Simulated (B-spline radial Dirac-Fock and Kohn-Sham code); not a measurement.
# Elastic scattering of 417 eV electrons by the free berkelium atom

These are calculated numbers from a radial atomic solver; the model is relativistic (Dirac) partial waves in the static field of the Dirac-Fock atom with Furness-McCarthy exchange, without polarisation or absorption potentials.

```csv
θ (°),dσ/dΩ (a₀²/sr),Sherman function
0,204,0.000
10,25.8,-0.003
20,5.81,0.035
30,2.74,0.063
40,0.321,-0.041
50,0.563,-0.124
60,1.32,0.013
70,0.769,0.101
80,0.0497,0.456
90,0.209,-0.369
100,0.524,-0.224
110,0.304,-0.251
120,0.0335,-0.211
130,0.128,0.274
140,0.174,0.189
150,0.0145,0.284
160,0.263,-0.082
170,1.09,-0.021
180,1.59,0.000
```

Q: What integrated cross sections go with this distribution?

A: The total elastic cross section is 17.2 a₀², the first transport cross section 4.25 a₀² and the second, weighted with (3/2) sin²θ, 6.08 a₀². The mean deflection is ⟨1 − cos θ⟩ = 0.247, and 9.5 % of the collisions scatter beyond 90°.

On this grid of angles the cross section has minima near 40°, 80°, 120°, 150°, from interference among the few low partial waves with large phase shifts.

Phase shifts modulo π (rad) for κ = −1 to −5: 1.032, -1.417, -0.709, -0.273, 0.033.
